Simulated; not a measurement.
One change: `CN1C[SiH2]1` becomes `PN1C[SiH2]1`.

PBE0-D4/def2-TZVP geometries, multiplicity 1. Each molecule was computed in one conformer, which needn't be the lowest.

```tsv
property	`CN1C[SiH2]1`
LUMO energy (B3LYP/def2-TZVPP) / eV	-0.34
HOMO–LUMO gap (PBE/def2-TZVPP) / eV	4.19
HOMO–LUMO gap (B3LYP/def2-TZVPP) / eV	5.82
LUMO energy (PBE0/def2-TZVPP) / eV	-0.11
size of the dipole moment (ωB97M-V/def2-TZVPP) / D	0.76
size of the dipole moment (PBE/def2-TZVPP) / D	0.63
```

**Question.** Give the same properties after the change, and the shifts. (Best estimate.)

**Answer.** The program gave:
| property | `PN1C[SiH2]1` | shift |
| --- | --- | --- |
| LUMO energy (B3LYP/def2-TZVPP) / eV | -0.66 | -0.32 |
| HOMO–LUMO gap (PBE/def2-TZVPP) / eV | 4.51 | 0.32 |
| HOMO–LUMO gap (B3LYP/def2-TZVPP) / eV | 6.09 | 0.27 |
| LUMO energy (PBE0/def2-TZVPP) / eV | -0.44 | -0.33 |
| size of the dipole moment (ωB97M-V/def2-TZVPP) / D | 1.53 | 0.77 |
| size of the dipole moment (PBE/def2-TZVPP) / D | 1.48 | 0.85 |

With PBE0 the HOMO falls by 0.58 eV and the LUMO falls by 0.33 eV, so the gap widens by about 0.25 eV. PBE moves the HOMO by -0.68 eV and ωB97M-V by -0.48 eV. The zero-point energy changes by -51.4 kJ/mol with -3 modes. Dipoles are sizes alone; their direction can turn.

B3LYP here is the variant with VWN-RPA as its local correlation; programs differ in this.

Positive LUMOs are unbound, so they and the gaps depend on the basis.

Wall-clock times of runs on species here (10 to 11 atoms): PBE0-D4/def2-TZVPP single point (2 runs), 3.1 to 4.3 s each; B97M-V/def2-TZVPP single point (2 runs), 10 to 15 s each; PBE0-D4/def2-TZVP relaxation (2 runs), 31 to 45 s each; PBE0-D4/def2-TZVP vibrational analysis (2 runs), 2.8 to 3.1 min each. They ran on 2 threads of Arm Neoverse V1 or Intel Xeon at 2.8 GHz. The hosts were shared, so the times are rough. The program was a development build.
